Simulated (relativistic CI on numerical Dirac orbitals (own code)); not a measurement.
# Electric-dipole transitions in Cf³¹⁺

Method of calculation: Dirac-Coulomb-Breit CI, separate exchange-only KLI orbitals for each configuration, model QED, unscaled Slater integrals (own radial code, finite nucleus).

CI space (outside the closed core [Kr] 4d10): 4f¹⁴5s²5p⁵, 4f¹⁴5s5p⁶, 4f¹⁴5s²5p⁴5d, 4f¹⁴5s5p⁵5d, 4f¹⁴5s²5p⁴5f, 4f¹⁴5s²5p⁴5g, 4f¹⁴5s5p⁵5f, 4f¹³5s²5p⁶, 4f¹⁴5p⁶5d, 4f¹⁴5s²5p⁴6s, 4f¹⁴5s5p⁴5d², 4f¹⁴5s5p⁵5g, 4f¹⁴5s²5p³5d5f. Double excitations out of closed p, d and f shells are left out; levels of such configurations are missing from the list, as are those of other unlisted configurations, and high levels can miss mixing partners.

| λ vac (Å) | Lower | Upper | A (s⁻¹) | log gf | S velocity/length |
| --- | --- | --- | --- | --- | --- |
| 37.276 | 4f¹⁴5s²5p⁵ ²P°1/2 [2] | 4f¹⁴5s²5p⁴6s ²D3/2 [145] | 1.75e+12 | 0.16 | 0.90 |
| 37.561 | 4f¹⁴5s²5p⁵ ²P°3/2 [1] | 4f¹⁴5s²5p⁴6s ²P3/2 [53] | 2.63e+12 | 0.35 | 0.91 |
| 52.927 | 4f¹⁴5s²5p⁵ ²P°3/2 [1] | 4f¹⁴5s²5p⁴5d ²P3/2 [21] | 2.59e+12 | 0.64 | 0.80 |
| 52.938 | 4f¹⁴5s²5p⁵ ²P°3/2 [1] | 4f¹⁴5s²5p⁴5d ²S1/2 [20] | 3.62e+12 | 0.48 | 0.85 |
| 52.957 | 4f¹⁴5s²5p⁵ ²P°3/2 [1] | 4f¹⁴5s²5p⁴5d ²D5/2 [19] | 2.80e+12 | 0.85 | 0.85 |
| 53.334 | 4f¹⁴5s²5p⁵ ²P°1/2 [2] | 4f¹⁴5s²5p⁴5d ²D3/2 [56] | 2.18e+12 | 0.57 | 0.84 |
| 61.464 | 4f¹⁴5s²5p⁴5d ²F7/2 [6] | 4f¹⁴5s5p⁵5d ²F°5/2 [48] | 9.13e+11 | 0.49 | 1.09 |
| 61.526 | 4f¹⁴5s²5p⁴5d ⁴F9/2 [9] | 4f¹⁴5s5p⁵5d ²F°7/2 [57] | 8.74e+11 | 0.60 | 1.09 |
| 63.447 | 4f¹⁴5s²5p⁴5d ²D3/2 [7] | 4f¹⁴5s5p⁵5d ²F°5/2 [48] | 6.73e+11 | 0.39 | 1.08 |
| 63.471 | 4f¹⁴5s²5p⁴5d ²D5/2 [11] | 4f¹⁴5s5p⁵5d ²D°5/2 [58] | 9.89e+11 | 0.55 | 1.14 |
| 64.056 | 4f¹⁴5s²5p⁴5d ⁴D5/2 [4] | 4f¹⁴5s5p⁵5d ⁴D°5/2 [44] | 6.52e+11 | 0.38 | 1.05 |
| 64.452 | 4f¹⁴5s²5p⁴5d ²F7/2 [6] | 4f¹⁴5s5p⁵5d ⁴F°7/2 [45] | 6.32e+11 | 0.50 | 1.14 |
| 66.242 | 4f¹⁴5s²5p⁴5d ⁴F9/2 [9] | 4f¹⁴5s5p⁵5d ⁴F°9/2 [49] | 6.66e+11 | 0.64 | 1.16 |
| 70.188 | 4f¹⁴5s²5p⁴5d ²F7/2 [6] | 4f¹⁴5s²5p⁴5f ²G°9/2 [35] | 2.88e+11 | 0.33 | 1.15 |
| 70.332 | 4f¹⁴5s²5p⁴5d ⁴F5/2 [17] | 4f¹⁴5s²5p⁴5f ⁴G°7/2 [67] | 7.14e+11 | 0.63 | 1.12 |
| 70.424 | 4f¹⁴5s²5p⁴5d ²G7/2 [18] | 4f¹⁴5s²5p⁴5f ²H°9/2 [69] | 8.03e+11 | 0.78 | 1.14 |
| 71.035 | 4f¹⁴5s²5p⁴5d ²F7/2 [6] | 4f¹⁴5s²5p⁴5f ⁴G°9/2 [34] | 5.66e+11 | 0.63 | 1.14 |
| 72.037 | 4f¹⁴5s²5p⁴5d ⁴D5/2 [4] | 4f¹⁴5s²5p⁴5f ⁴F°7/2 [32] | 3.35e+11 | 0.32 | 1.12 |
| 75.747 | 4f¹⁴5s²5p⁴5d ⁴D7/2 [22] | 4f¹⁴5s²5p⁴5f ⁴F°9/2 [70] | 7.81e+11 | 0.83 | 1.07 |
| 76.420 | 4f¹⁴5s²5p⁴5d ²G9/2 [25] | 4f¹⁴5s²5p⁴5f ²H°11/2 [73] | 7.57e+11 | 0.90 | 1.14 |
| 76.424 | 4f¹⁴5s²5p⁴5d ²F7/2 [27] | 4f¹⁴5s²5p⁴5f ²G°9/2 [79] | 6.68e+11 | 0.77 | 1.14 |
| 76.453 | 4f¹⁴5s²5p⁴5d ⁴F9/2 [9] | 4f¹⁴5s²5p⁴5f ⁴G°11/2 [37] | 7.74e+11 | 0.91 | 1.13 |
| 76.784 | 4f¹⁴5s²5p⁴5d ²F7/2 [8] | 4f¹⁴5s²5p⁴5f ²G°9/2 [35] | 4.37e+11 | 0.59 | 1.12 |
| 77.016 | 4f¹⁴5s²5p⁴5d ²D5/2 [11] | 4f¹⁴5s²5p⁴5f ²F°7/2 [42] | 4.27e+11 | 0.48 | 1.10 |
| 78.714 | 4f¹⁴5s²5p⁵ ²P°1/2 [2] | 4f¹⁴5s²5p⁴5d ²P1/2 [29] | 1.67e+12 | 0.49 | 0.72 |
| 79.367 | 4f¹⁴5s²5p⁴5f ⁴G°9/2 [34] | 4f¹⁴5s²5p³5d5f ⁴G11/2 [194] | 5.96e+11 | 0.83 | 0.73 |
| 80.710 | 4f¹⁴5s²5p⁵ ²P°1/2 [2] | 4f¹⁴5s²5p⁴5d ²D3/2 [28] | 1.08e+12 | 0.63 | 0.76 |
| 81.002 | 4f¹⁴5s²5p⁴5f ⁴G°11/2 [37] | 4f¹⁴5s5p⁴5d² ⁴H13/2 [197] | 6.33e+11 | 0.94 | 0.81 |
| 81.596 | 4f¹⁴5s²5p⁵ ²P°3/2 [1] | 4f¹⁴5s²5p⁴5d ²D5/2 [13] | 9.18e+11 | 0.74 | 0.79 |
| 83.163 | 4f¹⁴5s²5p⁵ ²P°3/2 [1] | 4f¹⁴5s²5p⁴5d ²P3/2 [12] | 6.59e+11 | 0.44 | 0.70 |

Terms are leading LS components. Brackets give the number of a level in order of energy, since labels repeat. The list gives strong lines, with weight on those to low levels, among the lowest 200 of 748 levels, so that lines to higher ones, which can be the strongest, are missing. Levels whose partners in the same complex of configurations lie outside the list can be far off, and so can their lines. Rates are taken at the computed energies, electric ones in the length gauge. A velocity-to-length ratio far from 1 marks an uncertain rate.

At this charge energies of transitions that change n are usually good to better than 1 %, and those within a shell (Δn = 0) to a few per cent.

LS names give the leading component of a level, which can be under half, so a name can repeat, a term be missing and a line seem to break the LS rules.

The run behind this needed 0.88 s on one thread of Intel Xeon 6975P-C (Granite Rapids). The host was shared with other jobs.
